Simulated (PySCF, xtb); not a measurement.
Ga(H)2(Me)(PH3) (CH8GaP), SMILES P.[GaH2][CH3] (of its parts, which are bonded in the computed structure), neutral, multiplicity 1.

xtb 6.7.1 with GFN2-xTB at its own geometry gives an orbital gap of 4.18 eV and a dipole moment of 3.52 D.

Geometry: r2SCAN-D4/def2-SVP. The structure was generated by enumeration; whether it is a known compound was not checked.

**Question.** What does PBE/def2-TZVP (PySCF) give? (An estimate is asked for; the answer gives what the named calculation found.)

**Answer.** gap 5.20 eV (levels -6.24 and -1.04 eV), dipole 3.54 D.
